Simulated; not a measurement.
Molecular dynamics of F2GeH6OSi

input.yaml

```yaml
crystal:
  periodic: [false, false, false]
  atoms:
    - { symbol: Ge, position_ang: [-0.139207, 0.115825, -0.070669] }
    - { symbol: H, position_ang: [-0.356941, 0.834755, 1.603461] }
    - { symbol: H, position_ang: [1.23501, -0.538305, 0.181849] }
    - { symbol: F, position_ang: [-0.150405, 1.74212, -0.718555] }
    - { symbol: F, position_ang: [-0.708827, -0.696386, -1.546471] }
    - { symbol: O, position_ang: [-1.717405, -0.601125, 0.834602] }
    - { symbol: Si, position_ang: [-3.173656, -1.243515, 0.161704] }
    - { symbol: H, position_ang: [-2.864578, -2.574282, -0.447262] }
    - { symbol: H, position_ang: [-4.110601, -1.391934, 1.323421] }
    - { symbol: H, position_ang: [-3.738454, -0.292155, -0.847208] }
    - { symbol: H, position_ang: [-1.250435, 0.212203, 1.563828] }
basis:
  gaussian: { orbitals: def2-SVP }
hamiltonian:
  xc: pbe
  dispersion: d4
md:
  timestep: 0.5
  n_steps: 200
  ensemble: nve
  temperature: 100.0
  initial_velocities: maxwell_boltzmann
  seed: 2561
```

Launched with:

```bash
$ dft run input.yaml --threads 4 --pin off --max-ram 5120MiB --backend cpu --events-out ev --progress --plain --runs-dir out
```

It starts at the highest image of a converged band. Of that band: The profile has 2 maxima (images 2, 4) with wells between them (image 3): this band takes more than one step, which may be the mechanism or a detour left from its start path. Neighbouring images differ by up to 1.3 eV, so the band resolves the path poorly. A vibrational analysis at the climbing image gives one clearly imaginary mode, 1217i cm⁻¹: a first-order saddle point.

Output, in part (step lines, the closing report, with atoms numbered from 0):

```
md step     0: t =     0.00 fs  T =   100.0 K  F+E_penalty+E_count = -71939.82963469 eV  E_kin = 0.116334 eV  conserved = -71939.71330069 eV  (28 SCF iters)
md step     1: t =     0.50 fs  T =    98.9 K  F+E_penalty+E_count = -71939.82836571 eV  E_kin = 0.115081 eV  conserved = -71939.71328502 eV  (32 SCF iters)
md step     2: t =     1.00 fs  T =    95.9 K  F+E_penalty+E_count = -71939.82477832 eV  E_kin = 0.111532 eV  conserved = -71939.71324650 eV  (32 SCF iters)
md step     3: t =     1.50 fs  T =    91.4 K  F+E_penalty+E_count = -71939.81946941 eV  E_kin = 0.106278 eV  conserved = -71939.71319100 eV  (32 SCF iters)
md step     4: t =     2.00 fs  T =    86.1 K  F+E_penalty+E_count = -71939.81330145 eV  E_kin = 0.100174 eV  conserved = -71939.71312718 eV  (33 SCF iters)
md step     5: t =     2.50 fs  T =    81.0 K  F+E_penalty+E_count = -71939.80727724 eV  E_kin = 0.094214 eV  conserved = -71939.71306334 eV  (32 SCF iters)
md step     6: t =     3.00 fs  T =    76.8 K  F+E_penalty+E_count = -71939.80240314 eV  E_kin = 0.089395 eV  conserved = -71939.71300791 eV  (33 SCF iters)
md step     7: t =     3.50 fs  T =    74.4 K  F+E_penalty+E_count = -71939.79955441 eV  E_kin = 0.086587 eV  conserved = -71939.71296767 eV  (33 SCF iters)
[... lines left out ...]
Total energy: -71940.82140847 eV, -2643.7764235213 hartree
Atom 0 at    -0.277144    -0.072092    -0.222578 Å, force     2.810562    -0.117720    -1.575566 eV/Å
Atom 1 at     2.038473     4.778755     6.620503 Å, force     0.184776     0.179077    -0.308063 eV/Å
Atom 2 at     0.951030    -0.543196     0.562359 Å, force     0.197059     0.229985    -0.050856 eV/Å
Atom 3 at    -0.594410     1.606258    -0.350599 Å, force     0.483362     1.141785    -0.527811 eV/Å
Atom 4 at    -0.102614    -0.743558    -1.860213 Å, force    -0.415864     0.359838     0.758134 eV/Å
Atom 5 at    -1.647307    -0.433143     0.659677 Å, force    -2.525717    -1.173132     1.304387 eV/Å
Atom 6 at    -3.144046    -1.041365     0.210715 Å, force    -0.678059    -0.511799    -0.020413 eV/Å
Atom 7 at    -2.896404    -2.342887    -0.513383 Å, force    -0.133082     0.093919     0.013260 eV/Å
Atom 8 at    -3.914112    -1.255265     1.464777 Å, force    -0.028081    -0.139963     0.235528 eV/Å
Atom 9 at    -4.010651    -0.136892    -0.622680 Å, force     0.289864     0.117157    -0.136555 eV/Å
Atom 10 at     1.689637     4.441069     7.201192 Å, force    -0.184820    -0.179148     0.307956 eV/Å
Dipole moment:     0.031929    -0.238393     0.223320 e Å
```

The steps, from the saved trajectory:

```
time (fs)  T (K)  potential energy less start (eV)  conserved less start (meV/atom)
        0    100                             0.000                             0.00
        3     77                             0.027                             0.03
        6     98                             0.003                             0.02
        9    162                            -0.072                             0.02
       12    281                            -0.210                             0.04
       15    524                            -0.494                            -0.02
       18    720                            -0.721                             0.00
       21    882                            -0.910                             0.01
       24    997                            -1.044                            -0.01
       27   1035                            -1.087                            -0.01
       30   1066                            -1.123                            -0.02
       33   1041                            -1.094                             0.02
       36   1050                            -1.105                             0.02
       39   1108                            -1.172                            -0.02
       42   1124                            -1.192                             0.00
       45   1145                            -1.216                             0.00
       48   1124                            -1.191                             0.02
       51   1129                            -1.196                             0.01
       54   1169                            -1.244                            -0.03
       57   1136                            -1.205                             0.01
       60   1086                            -1.147                             0.01
       63    998                            -1.045                             0.01
       66    915                            -0.948                             0.00
       69    882                            -0.910                            -0.01
       72    833                            -0.853                             0.03
       75    844                            -0.865                             0.01
       78    866                            -0.891                            -0.01
       81    872                            -0.898                             0.00
       84    900                            -0.930                             0.00
       87    886                            -0.914                             0.03
       90    915                            -0.948                             0.00
       93    965                            -1.006                            -0.02
       96    971                            -1.014                             0.00
       99    960                            -1.000                             0.01
```

All steps were run. The conserved energy stayed within 0.039 meV per atom of its start (net change -0.011 meV per atom), so the integration is sound. The kinetic energy rose, since the run started high on the potential surface and went downhill. It ends in pieces (F2GeH4OSi + H2), so much of that is their flight and rotation, not heat. A run of 0.1 ps of so small a system gives no equilibrium averages. The orbitals stay closed-shell, which can raise the energy where a bond breaks towards radicals; this wasn't checked here.

Between its relaxed ends the band would form Ge1–O6, H2–H11 and break Ge1–H2, O6–H11. These pairs go: Ge1–O6 1.96 → 1.67 Å, H2–H11 1.09 → 0.76 Å, Ge1–H2 1.84 → 8.70 Å, O6–H11 1.19 → 8.81 Å. In the last frame they stand as after the step (other bonds may differ from the relaxed reactants and products). It ends as F2GeH4OSi + H2. Pairs count as bonded within 1.25 times the sum of covalent radii (0.12 Å more for H–H).

Last frame:

```xyz
11
Properties=species:S:1:pos:R:3
Ge -0.277 -0.072 -0.223
H 2.038 4.779 6.620
H 0.951 -0.543 0.562
F -0.594 1.606 -0.351
F -0.103 -0.744 -1.860
O -1.647 -0.433 0.660
Si -3.144 -1.041 0.211
H -2.896 -2.343 -0.513
H -3.914 -1.255 1.465
H -4.011 -0.137 -0.623
H 1.690 4.441 7.201
```

Time of the run: 4 min on 4 threads of Arm Neoverse V2, on a shared host, peak memory 0.19 GiB.
